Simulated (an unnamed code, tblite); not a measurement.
Spin states of Ta(NEt)F3 (C₂H₅F₃NTa), each relaxed with PBE-D4/def2-SVP in the unnamed code. Electronic energies in the gas phase.

In the def2 sets Ta takes a core potential; there is no spin–orbit coupling. The xTB rows come from tblite. Correlated methods freeze 6 core orbitals; core or outer-core shells of Ta are correlated, in sets that lack core-valence functions. The rows differ in basis, and correlated rows in double-zeta sets carry the largest basis error.

Singlet geometry (Cs within 0.1 Å):

```xyz
12

Ta    0.8265    1.7558    1.0680
N     0.2885    0.5646   -0.1296
C    -0.1681   -0.4368   -1.0430
C    -0.8023   -1.6360   -0.3315
H    -0.9031    0.0164   -1.7482
H     0.6870   -0.7788   -1.6713
H    -1.1445   -2.3916   -1.0674
H    -0.0731   -2.1197    0.3494
H    -1.6765   -1.3180    0.2717
F     1.5772    3.2004    0.0891
F     2.1060    0.8769    2.1632
F    -0.7176    2.2668    2.0496
```

Triplet geometry:

```csv
atom,x (Å),y (Å),z (Å)
Ta1,1.8264,1.2131,-0.2000
N2,0.7028,-0.2437,0.4810
C3,-0.4739,-0.9887,0.5939
C4,-1.6695,-0.5635,-0.2629
H5,-0.2082,-2.0673,0.4168
H6,-0.7452,-1.0127,1.6859
H7,-2.5416,-1.2234,-0.0820
H8,-1.9668,0.4784,-0.0286
H9,-1.4142,-0.6126,-1.3405
F10,1.7458,2.2074,1.4114
F11,1.8841,2.7277,-1.3564
F12,2.8603,0.0854,-1.3185
```

Only these spin states were relaxed.

Second-order perturbation terms are unreliable where d shells bring near-degenerate states, and here MP2/def2-TZVP lies more than 0.4 eV from the median of the functionals without such a term.

```csv
level,triplet − singlet (kcal/mol),lowest of these
GFN1-xTB,64.8,singlet
GFN2-xTB,40.4,singlet
PBE-D4/def2-TZVP,66.1,singlet
PBE0-D4/def2-TZVP,63.6,singlet
```

(1) Estimate the rows for r2SCAN-D4/def2-TZVP, PBE-QIDH/def2-TZVP, MP2/def2-TZVP, CCSD/def2-SVP.

(2) How do the metal–ligand distances follow the spin state?

Results:

(1) 
```csv
level,triplet − singlet (kcal/mol),lowest of these,remarks
r2SCAN-D4/def2-TZVP,61.4,singlet,–
PBE-QIDH/def2-TZVP,70.4,singlet,test for broken spin undecided (singlet)
MP2/def2-TZVP,86.8,singlet,test for broken spin undecided (singlet)
CCSD/def2-SVP,64.0,singlet,–
```

The xTB methods have no spin-polarisation term.

(2) 
```json
{"state": "singlet", "donor atoms": "4", "mean metal–ligand distance (Å)": "1.868", "range (Å)": "1.77–1.90", "Mulliken spin on the metal (PBE0)": "0"}
{"state": "triplet", "donor atoms": "4", "mean metal–ligand distance (Å)": "1.915", "range (Å)": "1.90–1.96", "Mulliken spin on the metal (PBE0)": "1.05"}
```

⟨S²⟩ at PBE0-D4/def2-TZVP: singlet 0.00 (pure 0.00), triplet 2.01 (pure 2.00).

Timing (inputs of 12 atoms), on Arm Neoverse V1: PBE-D4/def2-TZVP single point in the unnamed code (2 runs), 2.9 to 6.5 s each on 4 threads; MP2/def2-TZVP single point in the unnamed code (2 runs), 4.8 to 11 s each on 4 threads; PBE0-D4/def2-TZVP single point in the unnamed code (2 runs), 7 to 15 s each on 4 threads; r2SCAN-D4/def2-TZVP single point in the unnamed code (2 runs), 6.5 to 16 s each on 4 threads; PBE-D4/def2-SVP relaxation in the unnamed code (2 runs), 11 to 60 s each on 4 threads. Each time covers all that its run computed. The hosts were shared, and the unnamed code was a development build.
